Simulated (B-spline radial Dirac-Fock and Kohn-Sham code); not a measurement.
Magnetic form factor of the 5f shell of Bk⁵⁺

System: the Bk⁵⁺ ion, 1s2 2s2 2p6 3s2 3p6 3d10 4s2 4p6 4d10 4f14 5s2 5p6 5d10 5f6 6s2 6p6, inside a Watson sphere of charge -5 and radius 2.4 Å (a model of the Madelung potential; inside it an electron's potential energy is raised by 30.0 eV).

Level of theory: Dirac-Fock densities; a radial B-spline solver. ⟨j_K⟩ is the integral of the 5f radial density with the spherical Bessel function j_K(4πsr), s = sin θ/λ.

```
s (Å⁻¹)     ⟨j0⟩     ⟨j2⟩    ⟨j4⟩    ⟨j6⟩
      0   1.0000   0.0000  0.0000  0.0000
   0.05   0.9757   0.0096  0.0000  0.0000
    0.1   0.9066   0.0365  0.0006  0.0000
   0.15   0.8025   0.0751  0.0028  0.0001
    0.2   0.6769   0.1182  0.0077  0.0004
   0.25   0.5439   0.1587  0.0161  0.0011
    0.3   0.4155   0.1912  0.0279  0.0028
   0.35   0.3003   0.2127  0.0421  0.0055
    0.4   0.2031   0.2224  0.0576  0.0096
   0.45   0.1256   0.2212  0.0729  0.0150
    0.5   0.0672   0.2111  0.0867  0.0215
    0.6  -0.0013   0.1734  0.1065  0.0362
    0.7  -0.0243   0.1266  0.1141  0.0505
    0.8  -0.0221   0.0826  0.1105  0.0618
    0.9  -0.0095   0.0472  0.0990  0.0688
      1   0.0049   0.0221  0.0831  0.0713
    1.1   0.0168   0.0063  0.0659  0.0697
    1.2   0.0246  -0.0020  0.0494  0.0651
    1.4   0.0291  -0.0044  0.0230  0.0505
    1.6   0.0241   0.0013  0.0071  0.0343
```

Radial moments of the shell: ⟨r²⟩ = 1.334, ⟨r⁴⟩ = 3.130, ⟨r⁶⟩ = 12.01 in powers of bohr.

Values without a named source are computed, but for edge energies of neutral atoms, which are taken from tables.
